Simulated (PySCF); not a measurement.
C4H10N, doublet, geometry from GFN2-xTB; PySCF with TPSS/6-31G.

The PySCF input:
```python
from pyscf import gto, scf, dft

mol = gto.M(
    atom='''
C     0.190152    1.210247   -0.903000
C     0.032423    0.042084    0.081521
C     0.525505   -1.264212   -0.615434
C    -1.446349   -0.163961    0.454907
N     0.773886    0.156890    1.262454
H    -0.401783    1.040118   -1.799228
H    -0.145686    2.134156   -0.435420
H     1.233047    1.329205   -1.193558
H     0.431501   -2.099784    0.071159
H    -0.080138   -1.443924   -1.499529
H     1.568251   -1.159588   -0.903888
H    -1.527983   -0.958470    1.190197
H    -1.842048    0.749692    0.890919
H    -2.029092   -0.420899   -0.425610
H     1.566350    0.786318    1.159818
''',
    basis='6-31g',
    charge=0,
    spin=1,
    verbose=4,
    symmetry=True,
)

mf = dft.UKS(mol)
mf.xc = 'tpss'
mf.kernel()
mf.analyze()
```

The log (banner, timings and long lists left out):

```
PySCF version 2.14.0

[INPUT] verbose = 4
[INPUT] num. atoms = 15
[INPUT] num. electrons = 41
[INPUT] charge = 0
[INPUT] spin (= nelec alpha-beta = 2S) = 1
[INPUT] symmetry True subgroup None
[INPUT] Mole.unit = angstrom
[INPUT] Symbol           X                Y                Z      unit          X                Y                Z       unit  Magmom
[...]
nuclear repulsion = 190.835042075897
point group symmetry = C1
symmetry origin: [0. 0. 0.]
symmetry axis x: [1. 0. 0.]
symmetry axis y: [0. 1. 0.]
symmetry axis z: [0. 0. 1.]
num. orbitals of irrep A = 65
number of shells = 45
number of NR pGTOs = 150
number of NR cGTOs = 65
basis = 6-31g
ecp = {}

******** <class 'pyscf.dft.uks.UKS'> ********
method = UKS
initial guess = minao
damping factor = 0
level_shift factor = 0
DIIS = <class 'pyscf.scf.diis.CDIIS'>
diis_start_cycle = 1
diis_space = 8
diis_damp = 0
SCF conv_tol = 1e-09
SCF conv_tol_grad = None
SCF max_cycles = 50
direct_scf = True
direct_scf_tol = 1e-13
number electrons alpha = 21  beta = 20
XC library pyscf.dft.libxc version 7.1.2
    S. Lehtola, C. Steigemann, M. J. T. Oliveira, and M. A. L. Marques,  SoftwareX 7, 1–5 (2018)
XC functionals = tpss
    J. Tao, J. P. Perdew, V. N. Staroverov, and G. E. Scuseria,  Phys. Rev. Lett. 91, 146401 (2003)
    J. P. Perdew, J. Tao, V. N. Staroverov, and G. E. Scuseria,  J. Chem. Phys. 120, 6898 (2004)
    J. Tao, J. P. Perdew, V. N. Staroverov, and G. E. Scuseria,  Phys. Rev. Lett. 91, 146401 (2003)
    J. P. Perdew, J. Tao, V. N. Staroverov, and G. E. Scuseria,  J. Chem. Phys. 120, 6898 (2004)
radial grids:
    Treutler-Ahlrichs [JCP 102, 346 (1995); DOI:10.1063/1.469408] (M4) radial grids

becke partition: Becke, JCP 88, 2547 (1988); DOI:10.1063/1.454033
pruning grids: <function nwchem_prune>
grids dens level: 3
symmetrized grids: True
atomic radii adjust function: <function treutler_atomic_radii_adjust>
small_rho_cutoff = 0
Set gradient conv threshold to 3.16228e-05
tot grids = 168456
init E= -213.21939051409

cycle= 1 E= -213.036845814358  delta_E= 0.183  |g|= 0.361  |ddm|= 2.37
cycle= 2 E= -212.990066901969  delta_E= 0.0468  |g|= 0.463  |ddm|= 0.989
cycle= 3 E= -213.111605640599  delta_E= -0.122  |g|= 0.017  |ddm|= 0.574
cycle= 4 E= -213.111670745177  delta_E= -6.51e-05  |g|= 0.0162  |ddm|= 0.0575
cycle= 5 E= -213.111806656572  delta_E= -0.000136  |g|= 0.00276  |ddm|= 0.0196
cycle= 6 E= -213.111810322834  delta_E= -3.67e-06  |g|= 0.00182  |ddm|= 0.00515
cycle= 7 E= -213.111812018645  delta_E= -1.7e-06  |g|= 0.000467  |ddm|= 0.00277
cycle= 8 E= -213.111812177667  delta_E= -1.59e-07  |g|= 0.000115  |ddm|= 0.00113
cycle= 9 E= -213.111812189457  delta_E= -1.18e-08  |g|= 2.67e-05  |ddm|= 0.000314
cycle= 10 E= -213.11181218984  delta_E= -3.82e-10  |g|= 2.22e-05  |ddm|= 6.52e-05
Extra cycle  E= -213.111812189619  delta_E= 2.21e-10  |g|= 3.08e-05  |ddm|= 5.6e-05
converged SCF energy = -213.111812189619  <S^2> = 0.7524428  2S+1 = 2.0024413
**** SCF Summaries ****
Total Energy =                        -213.111812189618945
Nuclear Repulsion Energy =             190.835042075897150
One-electron Energy =                 -663.735160459279655
Two-electron Energy =                  259.788306193763560
Two-electron Coulomb Energy =          292.228732751473785
DFT Exchange-Correlation Energy =      -32.440426557710197
**** MO energy ****
                             alpha | beta                alpha | beta
[...]
To work with the spin densities directly, `use mulliken_meta_spin()` only printing them here.

 ** Mulliken spin pop alpha/beta on meta-lowdin orthogonal AOs **
 ** Mulliken Spin Density (per AO)  **
spin_pop of  0 C 1s       -0.00000
spin_pop of  0 C 2s        0.00190
spin_pop of  0 C 3s        0.00000
spin_pop of  0 C 2px       0.00065
spin_pop of  0 C 2py       0.00316
spin_pop of  0 C 2pz       0.00529
spin_pop of  0 C 3px       0.00011
spin_pop of  0 C 3py      -0.00003
spin_pop of  0 C 3pz       0.00003
spin_pop of  1 C 1s        0.00000
spin_pop of  1 C 2s       -0.00724
spin_pop of  1 C 3s        0.00002
spin_pop of  1 C 2px      -0.01036
spin_pop of  1 C 2py      -0.00937
spin_pop of  1 C 2pz      -0.01492
spin_pop of  1 C 3px       0.00052
spin_pop of  1 C 3py       0.00056
spin_pop of  1 C 3pz      -0.00001
spin_pop of  2 C 1s       -0.00000
spin_pop of  2 C 2s        0.01687
spin_pop of  2 C 3s        0.00009
spin_pop of  2 C 2px       0.00565
spin_pop of  2 C 2py       0.04404
spin_pop of  2 C 2pz       0.01844
spin_pop of  2 C 3px       0.00031
spin_pop of  2 C 3py       0.00009
spin_pop of  2 C 3pz       0.00037
spin_pop of  3 C 1s       -0.00000
spin_pop of  3 C 2s        0.00491
spin_pop of  3 C 3s        0.00004
spin_pop of  3 C 2px       0.01899
spin_pop of  3 C 2py       0.00211
spin_pop of  3 C 2pz       0.00136
spin_pop of  3 C 3px       0.00004
spin_pop of  3 C 3py       0.00001
spin_pop of  3 C 3pz       0.00015
spin_pop of  4 N 1s       -0.00001
spin_pop of  4 N 2s        0.02490
spin_pop of  4 N 3s       -0.00044
spin_pop of  4 N 2px       0.29330
spin_pop of  4 N 2py       0.51770
spin_pop of  4 N 2pz       0.09292
spin_pop of  4 N 3px       0.00169
spin_pop of  4 N 3py       0.00320
spin_pop of  4 N 3pz      -0.00038
spin_pop of  5 H 1s       -0.00030
spin_pop of  5 H 2s       -0.00001
spin_pop of  6 H 1s        0.00065
spin_pop of  6 H 2s        0.00032
spin_pop of  7 H 1s       -0.00019
spin_pop of  7 H 2s        0.00001
spin_pop of  8 H 1s       -0.00348
spin_pop of  8 H 2s        0.00016
spin_pop of  9 H 1s        0.01192
spin_pop of  9 H 2s        0.00012
spin_pop of  10 H 1s       -0.00319
spin_pop of  10 H 2s        0.00038
spin_pop of  11 H 1s       -0.00098
spin_pop of  11 H 2s       -0.00011
spin_pop of  12 H 1s       -0.00016
spin_pop of  12 H 2s        0.00031
spin_pop of  13 H 1s        0.00147
spin_pop of  13 H 2s        0.00001
spin_pop of  14 H 1s       -0.02332
spin_pop of  14 H 2s       -0.00029
 ** Mulliken Spin Density (per atom)  **
spin density of  0 C =      0.01113
spin density of  1 C =     -0.04080
spin density of  2 C =      0.08586
spin density of  3 C =      0.02762
spin density of  4 N =      0.93288
spin density of  5 H =     -0.00031
spin density of  6 H =      0.00096
spin density of  7 H =     -0.00018
spin density of  8 H =     -0.00332
spin density of  9 H =      0.01204
spin density of  10 H =     -0.00281
spin density of  11 H =     -0.00109
spin density of  12 H =      0.00016
spin density of  13 H =      0.00148
spin density of  14 H =     -0.02361
 ** Mulliken pop alpha/beta on meta-lowdin orthogonal AOs **
 ** Mulliken pop       alpha | beta **
In total            21.00000 | 20.00000
 ** Mulliken atomic charges   ( Nelec_alpha | Nelec_beta ) **
charge of  0C =     -0.32739  (     3.16926      3.15813 )
charge of  1C =      0.12742  (     2.91589      2.95669 )
charge of  2C =     -0.30314  (     3.19450      3.10864 )
charge of  3C =     -0.30736  (     3.16749      3.13987 )
charge of  4N =     -0.32429  (     4.12859      3.19571 )
charge of  5H =      0.10586  (     0.44691      0.44723 )
charge of  6H =      0.10303  (     0.44896      0.44800 )
charge of  7H =      0.09777  (     0.45102      0.45120 )
charge of  8H =      0.11504  (     0.44082      0.44414 )
charge of  9H =      0.10739  (     0.45233      0.44028 )
charge of  10H =      0.10225  (     0.44747      0.45028 )
charge of  11H =      0.11405  (     0.44243      0.44352 )
charge of  12H =      0.10378  (     0.44819      0.44803 )
charge of  13H =      0.09888  (     0.45130      0.44982 )
charge of  14H =      0.18672  (     0.39483      0.41844 )
Dipole moment(X, Y, Z, Debye):  0.18282,  0.61260, -1.77469
```
